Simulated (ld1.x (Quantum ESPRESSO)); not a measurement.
**erbium: PAW pseudisation with PBEsol, scalar-relativistic reference atom.**

Input for ld1.x (Quantum ESPRESSO) 7.5:

```
&input
   title='Er', zed=68., rel=1, dft='PBESOL', iswitch=3,
   config='[Xe] 4f12 5d0 6s0 6p0',
   nld=4, rlderiv=3.05, eminld=-7.0, emaxld=5.0, deld=0.02
 /
 &inputp
   pseudotype=3, lpaw=.true., tm=.true., lloc=-1, rcloc=1.65,
   nlcc=.true., new_core_ps=.true., rcore=0.75,
   which_augfun='BESSEL', rmatch_augfun=0.80,
   file_pseudopw='Er.UPF', file_wfcaegen='ae.wfc', file_wfcncgen='nc.wfc', file_beta='beta', file_chi='chi', file_wfcusgen='us.wfc'
 /
8
5S  1  0   2.00   0.00  1.60  1.80  0.0
6S  2  0   0.00   0.00  1.60  1.80  0.0
5P  2  1   6.00   0.00  2.20  2.80  0.0
6P  3  1   0.00   0.00  2.20  2.80  0.0
5D  3  2   0.00   0.00  2.25  2.75  0.0
5D  3  2   0.00   0.05  2.25  2.75  0.0
4F  4  3  12.00   0.00  0.95  1.20  0.0
4F  4  3   0.00   0.70  0.95  1.20  0.0
 &test
   configts(1)='4f12 5s2 5p6 5d0 6s0 6p0'
 /
```

Command:

```bash
ld1.x < Er.in > Er.out
```

Output (shortened: banner, matrices, multipoles, cross overlaps and the repeated all-electron block are left out):

```
Program LD1 v.7.5
     --------------------------- All-electron run ----------------------------

     Er
     scalar relativistic calculation

     atomic number is 68.00
     dft =PBESOL   lsd =0 sic =0 latt =0  beta=0.20 tr2=1.0E-14
     Exchange-correlation= PBESOL
                           (   1   4  10   8   0   0   0)
     mesh =1267 r(mesh) = 100.03222 a.u. xmin = -7.00 dx = 0.01250
     1 Ry =  13.60569312 eV, c = 137.03599908

     n l     nl                  e(Ry)          e(Ha)          e(eV)
     1 0     1S 1( 2.00)     -4216.5228     -2108.2614    -57368.7152
     2 0     2S 1( 2.00)      -709.2512      -354.6256     -9649.8535
     2 1     2P 1( 6.00)      -627.4634      -313.7317     -8537.0747
     3 0     3S 1( 2.00)      -159.7059       -79.8529     -2172.9091
     3 1     3P 1( 6.00)      -134.8320       -67.4160     -1834.4827
     4 0     4S 1( 2.00)       -32.3211       -16.1606      -439.7513
     4 1     4P 1( 6.00)       -24.1418       -12.0709      -328.4653
     3 2     3D 1(10.00)      -103.6976       -51.8488     -1410.8778
     5 0     5S 1( 2.00)        -4.8778        -2.4389       -66.3664
     5 1     5P 1( 6.00)        -2.9991        -1.4996       -40.8052
     4 2     4D 1(10.00)       -13.1915        -6.5957      -179.4791
     4 3     4F 1(12.00)        -1.2836        -0.6418       -17.4648
     5 2     5D 1( 0.00)        -0.9854        -0.4927       -13.4070
     6 0     6S 1( 0.00)        -1.0800        -0.5400       -14.6936
     6 1     6P 1( 0.00)        -0.7447        -0.3723       -10.1321

     final scf error:  5.2E-15 reached in  37 iterations

     Etot =  -26163.023845 Ry,  -13081.511923 Ha, -355966.073611 eV

     Ekin =   28366.829536 Ry,   14183.414768 Ha,  385950.377542 eV
     Encl =  -64153.265850 Ry,  -32076.632925 Ha, -872849.647990 eV
     Eh   =   10169.697877 Ry,    5084.848938 Ha,  138365.788465 eV
     Exc  =    -546.285409 Ry,    -273.142704 Ha,   -7432.591629 eV

     normalization and overlap integrals

     s(1S/1S) =  1.000000  <r> =   0.0204  <r2> =    0.0006  r(max) =   0.0128
     s(2S/2S) =  1.000000  <r> =   0.0865  <r2> =    0.0088  r(max) =   0.0728
     s(2P/2P) =  1.000000  <r> =   0.0767  <r2> =    0.0072  r(max) =   0.0596
     s(3S/3S) =  1.000000  <r> =   0.2254  <r2> =    0.0581  r(max) =   0.2081
     s(3P/3P) =  1.000000  <r> =   0.2246  <r2> =    0.0585  r(max) =   0.2030
     s(4S/4S) =  1.000000  <r> =   0.5083  <r2> =    0.2917  r(max) =   0.4750
     s(4P/4P) =  1.000000  <r> =   0.5393  <r2> =    0.3310  r(max) =   0.4931
     s(3D/3D) =  1.000000  <r> =   0.2038  <r2> =    0.0488  r(max) =   0.1662
     s(5S/5S) =  1.000000  <r> =   1.2518  <r2> =    1.7653  r(max) =   1.1113
     s(5P/5P) =  1.000000  <r> =   1.4846  <r2> =    2.5073  r(max) =   1.2751
     s(4D/4D) =  1.000000  <r> =   0.5841  <r2> =    0.3963  r(max) =   0.5120
     s(4F/4F) =  1.000000  <r> =   0.8197  <r2> =    0.9163  r(max) =   0.5120
     s(5D/5D) =  1.000000  <r> =   2.4270  <r2> =    6.9456  r(max) =   1.8785
     s(6S/6S) =  1.000000  <r> =   3.3073  <r2> =   12.2442  r(max) =   2.9461
     s(6P/6P) =  1.000000  <r> =   4.1278  <r2> =   19.1017  r(max) =   3.6895

     ------------------------ End of All-electron run ------------------------

     --------------------- Generating PAW atomic setup --------------------

      Generating local potential from pseudized AE potential:
      Matching radius rcloc =   1.6500

      Local pseudo, rcloc= 1.658 Estimated cut-off energy=     8.69 Ry

      Computing core charge for nlcc:

       r > 0.75 : true rho core
      Core charge pseudized with two Bessel functions
      Integrated core pseudo-charge :  26.35
      Wfc-us  5S rcutus= 1.787  Estimated cut-off energy=    16.67 Ry
      Wfc-us  6S rcutus= 1.787  Estimated cut-off energy=    32.37 Ry
      Wfc-us  5P rcutus= 2.802  Estimated cut-off energy=    11.21 Ry
      Wfc-us  6P rcutus= 2.802  Estimated cut-off energy=    21.22 Ry
      Wfc-us  5D rcutus= 2.733  Estimated cut-off energy=    15.41 Ry
      Wfc-us  5D rcutus= 2.733  Estimated cut-off energy=    24.16 Ry
      Wfc-us  4F rcutus= 1.198  Estimated cut-off energy=   110.43 Ry
      Wfc-us  4F rcutus= 1.198  Estimated cut-off energy=   165.84 Ry

     Required augmentation: BESSEL   radius:    0.800000
     Suggested rho cutoff for augmentation: 239.81 Ry

     Estimated PAW energy = -876.400897 Ryd

     ------------------- End of pseudopotential generation -------------------

     Computing logarithmic derivative in   3.03971
     Computing logarithmic derivative in   3.03971
     Computing the partial wave expansion
     R is outside the sphere for l=    0 j= 0.00
     R is outside the sphere for l=    0 j= 0.00
     R is outside the sphere for l=    1 j= 0.00
     R is outside the sphere for l=    1 j= 0.00
     R is outside the sphere for l=    2 j= 0.00
     R is outside the sphere for l=    2 j= 0.00
     R is outside the sphere for l=    3 j= 0.00
     R is outside the sphere for l=    3 j= 0.00

     ---------------------- Testing the pseudopotential ----------------------

     Er
     scalar relativistic calculation

     atomic number is 68.00   valence charge is 22.00
     dft = SLA  PW   PSX  PSC   lsd =0 sic =0 latt =0  beta=0.20 tr2=1.0E-14
     mesh =1267 r(mesh) = 100.03222 xmin = -7.00 dx = 0.01250

     n l     nl             e AE (Ry)        e PS (Ry)    De AE-PS (Ry)
     4 3     4F   1(12.00)       -1.28364       -1.28366        0.00002
     1 0     5S   1( 2.00)       -4.87784       -4.87785        0.00001
     2 1     5P   1( 6.00)       -2.99913       -2.99914        0.00001
     3 2     5D   1( 0.00)       -0.98540       -0.98541        0.00001
     2 0     6S   1( 0.00)       -1.07996       -1.07997        0.00000
     3 1     6P   1( 0.00)       -0.74469       -0.74474        0.00004

     eps = 5.5E-15  iter = 12

     Etot =  -26163.023845 Ry,  -13081.511923 Ha, -355966.073611 eV
     Etotps =  -876.400898 Ry,    -438.200449 Ha,  -11924.041666 eV

     Ekin =     715.960712 Ry,     357.980356 Ha,    9741.141738 eV
     Encl =   -1397.460517 Ry,    -698.730258 Ha,  -19013.418940 eV
     Ehrt =     351.384273 Ry,     175.692137 Ha,    4780.826592 eV
     Ecxc =    -546.285367 Ry,    -273.142683 Ha,   -7432.591056 eV
     (Ecc =    -104.831727 Ry,     -52.415863 Ha,   -1426.308304 eV)

     ---------------------- End of pseudopotential test ----------------------
```

The ghost test of this file was not conclusive. Its overlap operator is not positive definite in a basis up to 400 Ry (lowest eigenvalue p -0.47), so the file is unfit for use: the generalised eigenproblem breaks down once the basis is large enough, and its test numbers describe a broken file.

Generation and configuration tests took about 2.4 s on one core of a shared server CPU.
